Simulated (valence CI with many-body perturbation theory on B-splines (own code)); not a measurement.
**Db XCIX: what the settings do**

Computed by relativistic CI+MBPT: five valence electrons over a frozen Dirac-Fock core [He], radial functions for each j: 6 s, 6 p, 5 d, 3 f, 1 g, with the one-electron correlation potential Σ1, the two-electron term Σ2, the three-electron term Σ3, Breit, model QED; selected CI, second order for the rest, scaled by the run's own slope (own B-spline code, finite nucleus).

The last digits are not significant, and no measured levels were compared; by estimate large intervals hold to a few tenths of a per cent, small ones and those within an open d or f shell to about a per cent. Among the levels kept, up to 1700 cm⁻¹ of a level comes from second order outside the variational space, and about a tenth of that is noise between levels of different J, which matters for small intervals.

The reference run has the lowest level (2s^2 2p1/2^2 2p3/2) J=3/2 and an ionisation energy of 35334.3 eV. Its largest variational space holds 10000 state functions.

Levels are named by their leading jj configuration (3d3/2^4 stands for four electrons in 3d with j = 3/2), which in mixed levels can hold well under half, so a name can repeat and another be missing. Letters in brackets count levels of one name in rising energy.

Changed runs:
A. logarithmic knot step 0.27 → 0.2
B. Breit term on → off
C. selection threshold (hartree) 2e-08 → 2e-07; scale of Σ2 1 → 0.5
D. closed core [He] → [He] 2s1 (bad on purpose)

Excitation energies of the reference run in × 10³ cm⁻¹, and shifts in cm⁻¹:

| Level | Reference | A | B | C |
| --- | --- | --- | --- | --- |
| (2s^2 2p1/2 2p3/2^2) J=3/2 | 62822 | +30 | +786178 | -563 |
| (2s^2 2p1/2 2p3/2^2) J=5/2 | 62948 | +30 | +1029449 | -744 |
| (2s^2 2p1/2 2p3/2^2) J=1/2 | 63763 | +30 | +712992 | -895 |
| (2s 2p1/2^2 2p3/2^2) J=5/2 | 67740 | -22 | +388109 | +2171 |
| (2s 2p1/2^2 2p3/2^2) J=1/2 | 69203 | -22 | +115711 | +2363 |
| (2s 2p1/2^2 2p3/2^2) J=3/2 | 69224 | -22 | +255742 | +3187 |
| (2s^2 2p3/2^3) J=3/2 | 126946 | +59 | +1493568 | -1072 |
| (2s 2p1/2 2p3/2^3) J=3/2 [a] | 131094 | +7.5 | +994328 | +728 |
| (2s 2p1/2 2p3/2^3) J=5/2 | 131415 | +8.2 | +1286457 | +1071 |
| (2s 2p1/2 2p3/2^3) J=3/2 [b] | 132486 | +7.7 | +1113391 | +1735 |
| (2s 2p1/2 2p3/2^3) J=1/2 | 132495 | +8.1 | +987502 | +2030 |
| (2p1/2^2 2p3/2^3) J=3/2 | 137928 | -39 | +470907 | +4962 |
| Ionisation energy (eV) | 35334.3 | +0.0004 | +35.8 | -0.093 |

Run D: It gave no result: the perturbation theory needs a core of closed shells. The program said: "the core must hold closed shells only".

Cost: 3 of the runs behind this needed 7.5 to 7.8 s of wall time each, on one thread of Arm Neoverse V2. The hosts were shared with other jobs, which can slow a run.
